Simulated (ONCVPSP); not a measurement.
Debugging a pseudopotential input (P, ONCVPSP 4.0.1)

Command:

```bash
oncvpspnr.x < P.dat > P.out
```

Input:

```
# ATOM AND REFERENCE CONFIGURATION
# atsym  z   nc   nv     iexc    psfile
  P 15.00    3    2        4      upf
#
#   n    l    f
    1    0    2.00
    2    0    2.00
    2    1    6.00
    3    0    2.00
    3    1    3.00
#
# PSEUDOPOTENTIAL AND OPTIMIZATION
# lmax
    2
#
#   l,   rc,      ep,       ncon, nbas, qcut
    0    1.25    0.00    4    8    6.20
    1    1.45    0.00    4   11    6.00
    2    1.50    0.04    3    6    6.50
#
# LOCAL POTENTIAL
# lloc, lpopt,  rc(5),   dvloc0
    4    5    1.20    2.00
#
# VANDERBILT-KLEINMAN-BYLANDER PROJECTORs
# l, nproj, debl
    0    2    1.20
    1    2    1.40
    2    2    3.20
#
# MODEL CORE CHARGE
# icmod, fcfact, rcfact
    3    4.00    1.40
#
# LOG DERIVATIVE ANALYSIS
# epsh1, epsh2, depsh
   -2.00    5.00    0.02
#
# OUTPUT GRID
# rlmax, drl
    6.00    0.01
#
# TEST CONFIGURATIONS
# ncnf
    4
# nvcnf
#   n    l    f
    2
    3    0    2.00
    3    1    2.00
#
    2
    3    0    2.00
    3    1    1.00
#
    2
    3    0    2.00
    3    1    0.00
#
    2
    3    0    2.00
    3    1    2.50
#
```

This is an input that runs to its end, with one change: nbas of l = 1 set to 11. The unchanged file is no sound one. Note: ghosts flagged at negative energy: s at -151.0 eV; no localised positive-energy state flagged. A true bound ghost makes a file unfit for plane-wave use.

Q: How does the run end?

A: The program refuses the input: "test_data: must have ncon+3 <= nbas <= ncon+5, l= 1". (oncvpspnr.x prints a scalar-relativistic banner.)

```
ONCVPSP  (Optimized Norm-Conservinng Vanderbilt PSeudopotential)
scalar-relativistic version 4.0.1

test_data: must have ncon+3 <= nbas <= ncon+5, l=   1
 for nproj=2
ERROR: test_data found   1 ERROR; stopping
```
